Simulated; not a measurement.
Consider the ligand exchange at the Si–C bond: `CC(O)([SiH3])Cl` + `NN[SiH3]` → `NN([SiH3])[SiH3]` + `CC(O)Cl`.

Calculated with an electronic-structure code (gas phase, PBE0-D4/def2-TZVP geometries, no zero-point term in ΔE). CBS: MP2 limit from def2 TZ/QZ plus the TZ coupled-cluster correction, frozen cores. Functionals use def2-TZVPP. B3LYP here is the variant with VWN-RPA as its local correlation; programs differ in this. Each species was taken in one conformer, which may not be the lowest.

```tsv
level	ΔE (kJ/mol)
B3LYP-D4	-74.5
ωB97X-V	-73.8
B2PLYP	-77.7
PBE0	-70.6
CAM-B3LYP	-77.0
RPA@PBE/def2-TZVPP	-78.0
MP2/def2-SVP	-78.1
CCSD/CBS(def2)	-77.2
```

Question: What does CCSD(T)/CBS give? (Estimate.)

Answer: Computed: -75.1 kJ/mol. The listed levels differ from it by 0.6, 1.3, -2.6, 4.5, -1.9, -2.9, -3.0, -2.1 kJ/mol.

Question: What do rigid-rotor, harmonic-oscillator terms from PBE0-D4/def2-TZVP frequencies (298.15 K, 1 bar) make of the CCSD(T)/CBS value? (Estimate.)

Answer: the program gave: ΔZPE = +4.0 kJ/mol, ΔH = -72.8 kJ/mol, ΔS = -7 J/(mol·K), ΔG = -70.7 kJ/mol.

Largest T1 diagnostic among the species: 0.011.

Leaving LDA and LC-ωPBE aside and taking each functional with its dispersion term where it has one, the values, not all of them listed here, spread over 15.8 kJ/mol, from BHLYP-D4 to PBE-D4. LDA lies +3.5 kJ/mol from PBE without D4. From PBE to PBE0 (25 % exact exchange), in def2-TZVPP and without D4, ΔE moves by −5.0 kJ/mol.

CCSD(T)/CBS has its own doubt, a few kJ/mol and more with outer-core shells, so smaller differences from it don't rank the levels.

Wall-clock times of runs on species here (9 to 12 atoms): LC-wPBE/def2-TZVPP single point (4 runs), 1.3 to 4.6 s each; BHLYP-D4/def2-TZVPP single point (4 runs), 1.4 to 8 s each; wB97X-V/def2-TZVPP single point (4 runs), 3.3 to 15 s each; PBE0-D4/def2-TZVP vibrational analysis (4 runs), 46 s to 3.8 min each. They ran on 2 to 4 threads of various Arm Neoverse and Intel Xeon processors (where recorded). Some hosts were shared, so the times are rough. The program was a development build.
